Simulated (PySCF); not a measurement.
Structure from 2D NMR

Compound of formula C5H13OPSi2. Correlations simulated from computed shifts and the bond graph:

HSQC (one-bond C–H):
```
  δH     δC
3.99   70.6
1.82  105.6
1.19   26.7
1.12   28.1
```

COSY cross peaks (H two or three bonds apart, from the bond graph; peaks can be absent where the dihedral angle is near 90°):
```
  δH    δH
5.86  4.47
5.86  4.33
5.86  1.14
4.47  4.33
3.99  1.19
3.99  1.12
```

HMBC (two and three bonds, from the bond graph):
```
  δH           δC
5.86   84.0, 70.6
4.47  105.6, 84.0
4.33  105.6, 84.0
3.99   28.1, 26.7
1.82         84.0
1.19   70.6, 28.1
1.12   70.6, 26.7
```

Carbons without hydrogens: δ 84.0.

PySCF calculation with GFN2-xTB geometry and GIAO PBE0/pcSseg-1 shieldings; isolated molecule, single conformer, relativity neglected, equivalent nuclei averaged.

δ = σ(ref) − σ, references computed at the same level: 1H (31.72 ppm) and 13C (186.93 ppm) vs TMS.

Exchangeable hydrogens are left out of these lists.

Task: Work out the connectivity.

Result: `[SiH2](C#C)[Si@@H](P)OC(C)C`.

Atom-mapped SMILES (the numbers label the heavy atoms): `[CH:1]#[C:2][SiH2:3][Si@@H:4]([PH2:5])[O:6][CH:7]([CH3:8])[CH3:9]`; H(Xn) means a hydrogen on atom n. Ha(Si3) is pro-R; Hb(Si3) is pro-S.

- δC 105.6 is C1, a terminal alkyne carbon (δH 1.82).
- δC 84.0 is C2, an alkyne carbon.
- δC 70.6 is C7, an sp3 CH bonded to O (δH 3.99).
- δC 28.1 is C8, a methyl carbon (δH 1.12).
- δC 26.7 is C9, a methyl carbon (δH 1.19).
- HMBC from δH 5.86 reaches the proton-free carbon C2.
- HMBC from δH 4.47 reaches the proton-free carbon C2.
- HMBC from δH 4.33 reaches the proton-free carbon C2.
- HMBC from δH 1.82 reaches the proton-free carbon C2.
- COSY links 5.86–4.47, 5.86–4.33, 5.86–1.14, 4.47–4.33, 3.99–1.19, 3.99–1.12.

The shifts were computed for this structure.

Shifts are as computed. Against solution values, carbons near 30 ppm lie about +3 ppm off and those near 130 ppm about +5 ppm. Of 1211 compounds with measured shifts, 218 miss one by over three times the rms of a fit or turn the order of signals round; such compounds aren't used in these exercises.

The PBE0/pcSseg-1 NMR shielding run behind this (22 atoms in its input) took 2.7 min of wall time on one thread of Intel Xeon at 2.5 GHz, with a peak memory of 1.1 GiB. The host was shared with other jobs.
